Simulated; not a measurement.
Reactions of BFH5NSi, SMILES `B[SiH](N)F`.

Isolated molecules relaxed with PBE0-D4/def2-TZVP; ΔE leaves out vibrations. CCSD(T)/CBS adds triple-zeta CCSD(T) − MP2 to the extrapolated MP2 energy (def2 sets, frozen cores). This one scheme is used for every species. Functionals use def2-TZVPP. Elements past krypton have def2 core potentials. For Ge, I, Se outer-core shells are correlated without core-valence functions, which leaves a few kJ/mol of doubt a bond. Scalar relativity is left out up to krypton. Each species was taken in one conformer, which may not be the lowest. Close contacts that the SMILES don't draw, and that count in the energies: Se···B 2.25 Å in `B[SiH](F)[SeH]`; I···B 2.62 Å in `B[SiH](F)I`.

```csv
reaction,CCSD(T)/CBS(def2) (eV)
`B[SiH](N)F` + HCl → `B[SiH](F)Cl` + NH₃,-0.39
`B[SiH](N)F` + `[NH2][GeH2][OH]` → `[NH2][GeH2][O][SiH](N)F` + BH₃,?
`B[SiH](N)F` + H₂Se → `B[SiH](F)[SeH]` + NH₃,-0.18
`B[SiH](N)F` + `CBOC` → `CBO[SiH](N)F` + `BC`,-2.45
`B[SiH](N)F` + H₂ → `B[SiH2]N` + H–F,?
`B[SiH](N)F` + CH₃NH₂ → `CN[SiH](N)F` + BH₃,-1.03
`B[SiH](N)F` + `C#CN` → `BC#CN` + `N[SiH2]F`,?
`B[SiH](N)F` + HI → `BI` + `N[SiH2]F`,-1.09
`B[SiH](N)F` + `C=CC(C)(C)C` → `B[Si](C)(N)F` + `C=CC(C)C`,-0.41
`B[SiH](N)F` + HI → `B[SiH](F)I` + NH₃,-0.38
```

(1) Fill in the missing values. (Estimate.)

Largest T1 diagnostic: 0.015, for `BC#CN`.

Results:

(1) Computed: `B[SiH](N)F` + `[NH2][GeH2][OH]` → `[NH2][GeH2][O][SiH](N)F` + BH₃: -1.76 eV; `B[SiH](N)F` + H₂ → `B[SiH2]N` + H–F: +1.38 eV; `B[SiH](N)F` + `C#CN` → `BC#CN` + `N[SiH2]F`: -1.17 eV.

Wall-clock times of runs on species here (2 to 18 atoms): PBE0-D4/def2-TZVPP single point (26 runs), 0.05 to 5.5 s each on 2 to 4 threads, plus one NVIDIA H100 GPU for 3 of the runs; PBE0-D4/def2-TZVP vibrational analysis (20 runs), 0.15 s to 2.5 min each on 2 to 4 threads. They ran on various AMD EPYC, Arm Neoverse and Intel Xeon processors (where recorded). Some hosts and some GPUs were shared, and the program was a development build.
